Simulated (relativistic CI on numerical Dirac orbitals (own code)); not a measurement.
## Line list: Electric-dipole lines, Lv41+

Calculated at this level of theory: Dirac-Coulomb-Breit CI, separate exchange-only KLI orbitals for each configuration, a model potential for QED, unscaled Slater integrals (own radial code, finite nucleus).

CI space (outside the closed core [Kr] 4d10): 4f¹⁴5s²5p⁶5d⁷, 4f¹⁴5s²5p⁶5d⁶5f, 4f¹⁴5s²5p⁵5d⁸, 4f¹⁴5s²5p⁶5d⁶5g, 4f¹⁴5s²5p⁶5d⁶6s, 4f¹⁴5s²5p⁵5d⁷5f, 4f¹⁴5s5p⁶5d⁸, 4f¹⁴5s²5p⁶5d⁵5f6s, 4f¹⁴5s²5p⁶5d⁶6p, 4f¹⁴5s²5p⁵5d⁷5g, 4f¹⁴5s5p⁶5d⁷5f, 4f¹⁴5s²5p⁶5d⁵6s6p, 4f¹⁴5s²5p⁵5d⁷6s, 4f¹³5s²5p⁶5d⁸, 4f¹⁴5s²5p⁶5d⁵6s², 4f¹⁴5s²5p⁶5d⁴5f6s², 4f¹⁴5s²5p⁶5d⁴5g6s², 4f¹⁴5s²5p⁵5d⁵5f6s², 4f¹⁴5p⁶5d⁹, 4f¹⁴5p⁵5d¹⁰, 4f¹⁴5p⁵5d⁹5f. Double excitations out of closed p, d and f shells are left out; levels of such configurations are missing from the list, as are those of other unlisted configurations, and high levels can miss mixing partners. These lack a partner that the ground configuration has and come out too high: 4f¹⁴5s²5p⁵5d⁷5g, 4f¹⁴5s²5p⁵5d⁷6s, 4f¹³5s²5p⁶5d⁸.

```csv
λ vac (Å),Lower,Upper,A (s⁻¹),E lower (cm⁻¹),E upper (cm⁻¹)
40.213,4f¹⁴5s²5p⁶5d⁷ ⁴F9/2 [5],4f¹⁴5s²5p⁶5d⁶5f ²H°11/2 [363],4.80e+12,394841,2881568
40.214,4f¹⁴5s²5p⁶5d⁷ ⁴F7/2 [4],4f¹⁴5s²5p⁶5d⁶5f ²G°9/2 [355],2.38e+12,375553,2862239
40.244,4f¹⁴5s²5p⁶5d⁷ ²F5/2 [11],4f¹⁴5s²5p⁶5d⁶5f ²G°7/2 [377],3.38e+12,448292,2933126
40.264,4f¹⁴5s²5p⁶5d⁷ ²P3/2 [2],4f¹⁴5s²5p⁶5d⁶5f ²F°5/2 [198],2.53e+12,36543,2520178
40.271,4f¹⁴5s²5p⁶5d⁷ ⁴F9/2 [1],4f¹⁴5s²5p⁶5d⁶5f ⁴D°7/2 [192],8.90e+12,0,2483168
40.292,4f¹⁴5s²5p⁶5d⁷ ⁴F9/2 [1],4f¹⁴5s²5p⁶5d⁶5f ²G°9/2 [191],9.80e+12,0,2481876
40.312,4f¹⁴5s²5p⁶5d⁷ ⁴F7/2 [4],4f¹⁴5s²5p⁶5d⁶5f ⁴F°7/2 [352],5.32e+12,375553,2856221
40.314,4f¹⁴5s²5p⁶5d⁷ ²D5/2 [3],4f¹⁴5s²5p⁶5d⁶5f ²P°3/2 [204],5.86e+12,63413,2543970
40.328,4f¹⁴5s²5p⁶5d⁷ ²P3/2 [2],4f¹⁴5s²5p⁶5d⁶5f ²P°1/2 [197],9.54e+12,36543,2516198
40.332,4f¹⁴5s²5p⁶5d⁷ ²D5/2 [3],4f¹⁴5s²5p⁶5d⁶5f ²D°5/2 [202],9.87e+12,63413,2542832
40.341,4f¹⁴5s²5p⁶5d⁷ ⁴F9/2 [1],4f¹⁴5s²5p⁶5d⁶5f ⁴G°11/2 [190],1.01e+13,0,2478894
40.366,4f¹⁴5s²5p⁶5d⁷ ²H11/2 [9],4f¹⁴5s²5p⁶5d⁶5f ²I°13/2 [369],1.11e+13,419518,2896825
40.374,4f¹⁴5s²5p⁶5d⁷ ²D5/2 [3],4f¹⁴5s²5p⁶5d⁶5f ²F°7/2 [201],1.02e+13,63413,2540244
40.381,4f¹⁴5s²5p⁶5d⁷ ²P3/2 [2],4f¹⁴5s²5p⁶5d⁶5f ²D°5/2 [196],7.12e+12,36543,2512975
40.396,4f¹⁴5s²5p⁶5d⁷ ²P3/2 [2],4f¹⁴5s²5p⁶5d⁶5f ²P°3/2 [195],8.43e+12,36543,2512032
40.405,4f¹⁴5s²5p⁶5d⁷ ²D3/2 [12],4f¹⁴5s²5p⁶5d⁶5f ²F°5/2 [383],9.81e+12,507972,2982936
40.429,4f¹⁴5s²5p⁶5d⁷ ²F7/2 [10],4f¹⁴5s²5p⁶5d⁶5f ²G°9/2 [371],1.02e+13,440271,2913772
40.446,4f¹⁴5s²5p⁶5d⁷ ⁴P5/2 [7],4f¹⁴5s²5p⁶5d⁶5f ⁴P°5/2 [362],5.86e+12,409101,2881540
40.529,4f¹⁴5s²5p⁶5d⁷ ⁴F9/2 [5],4f¹⁴5s²5p⁶5d⁶5f ²G°9/2 [355],4.95e+12,394841,2862239
40.549,4f¹⁴5s²5p⁶5d⁷ ²F5/2 [11],4f¹⁴5s²5p⁶5d⁶5f ²F°7/2 [372],4.31e+12,448292,2914442
40.617,4f¹⁴5s²5p⁶5d⁷ ²H11/2 [9],4f¹⁴5s²5p⁶5d⁶5f ²H°11/2 [363],5.20e+12,419518,2881568
40.734,4f¹⁴5s²5p⁶5d⁷ ⁴F7/2 [4],4f¹⁴5s²5p⁶5d⁶5f ⁴G°9/2 [337],5.50e+12,375553,2830495
40.750,4f¹⁴5s²5p⁶5d⁷ ²F5/2 [11],4f¹⁴5s²5p⁶5d⁶5f ²F°5/2 [370],4.98e+12,448292,2902304
40.863,4f¹⁴5s²5p⁶5d⁷ ⁴F9/2 [5],4f¹⁴5s²5p⁶5d⁶5f ²H°11/2 [345],5.33e+12,394841,2842067
40.954,4f¹⁴5s²5p⁶5d⁷ ²F7/2 [10],4f¹⁴5s²5p⁶5d⁶5f ²F°7/2 [364],5.39e+12,440271,2882047
40.956,4f¹⁴5s²5p⁶5d⁷ ⁴P3/2 [6],4f¹⁴5s²5p⁶5d⁶5f ²F°5/2 [348],3.34e+12,404479,2846123
40.965,4f¹⁴5s²5p⁶5d⁷ ⁴F9/2 [5],4f¹⁴5s²5p⁶5d⁶5f ⁴D°7/2 [341],3.85e+12,394841,2835949
41.206,4f¹⁴5s²5p⁶5d⁷ ⁴P5/2 [7],4f¹⁴5s²5p⁶5d⁶5f ⁴D°7/2 [341],3.75e+12,409101,2835949
41.279,4f¹⁴5s²5p⁶5d⁷ ²H11/2 [9],4f¹⁴5s²5p⁶5d⁶5f ²H°11/2 [345],3.50e+12,419518,2842067
49.773,4f¹⁴5s²5p⁶5d⁷ ⁴F9/2 [1],4f¹⁴5s²5p⁶5d⁶5f ⁴G°11/2 [47],7.08e+11,0,2009124
```

Terms are leading LS components. Brackets give the number of a level in order of energy, since labels repeat. The list gives strong lines, with weight on those to low levels, without lines whose two gauges differ by over a factor of 2.5, among the lowest 400 of 8765 levels, so that lines to higher ones, which can be the strongest, are missing. Levels whose partners in the same complex of configurations lie outside the list can be far off, and so can their lines. Rates are taken at the computed energies, electric ones in the length gauge.

At this charge energies of transitions that change n are usually good to better than 1 %, and those within a shell (Δn = 0) to a few per cent.

LS names give the leading component of a level, which can be under half, so a name can repeat, a term be missing and a line seem to break the LS rules.

Run time: the run behind this took 14 s of wall time on one thread of Intel Xeon Platinum 8259CL (Skylake/Cascade Lake). The host was shared with other jobs.
